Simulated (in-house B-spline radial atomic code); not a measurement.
Successive ionisation energies of uranium; each step leads to the configuration of the next row (after the last: bare). NIST's values go from ground level to ground level; the uncertainty of those that are theory runs from under 0.1 % in few-electron ions to several per cent in heavy many-electron ones. Computed with an all-electron radial atomic-structure program (B-spline basis): non-relativistic Hartree-Fock, average of the configuration, point nuclei.

This level leaves out relativity, spin-orbit splitting included, which matters for heavy ions.

```tsv
ion	configuration	ionisation energy (eV)	tabulated value (eV)	tabulated kind	computed minus tabulated (eV)	highest orbital	largest mean radius (bohr)
U85+	[He] 2s2 2p3	26057.9	26590	tabulated theory	-532	2p	0.066967
U86+	[He] 2s2 2p2	26479.1	31060	tabulated theory	-4581	2p	0.066747
U87+	[He] 2s2 2p1	26903.0	31640	tabulated theory	-4737	2p	0.066529
U88+	[He] 2s2	?	?	tabulated theory	?	?	?
U89+	[He] 2s1	?	?	tabulated theory	?	?	?
U90+	1s2	113596.9	129569.9	tabulated theory	-15973	1s	0.016371
U91+	1s1	115158.6	131816.2	tabulated theory	-16658	1s	0.016304
```

(1) Fill in the row of U88+.

(2) Fill in the row of U89+.

(3) Where is the largest jump?

Results:

(1) ionisation energy (eV): 27429.6; tabulated value (eV): 32400; computed minus tabulated (eV): -4970; highest orbital: 2s; largest mean radius (bohr): 0.066311.

(2) ionisation energy (eV): 27800.4; tabulated value (eV): 32836.5; computed minus tabulated (eV): -5036; highest orbital: 2s; largest mean radius (bohr): 0.06611.

(3) From U89+ to U90+, by a factor of 4.09 (27800 to 113600 eV); the highest orbital goes from 2s to 1s.

Time and hardware: 7 timed runs behind this took 0.02 to 0.04 s of wall time each (median 0.02 s), on one thread (processor not recorded).
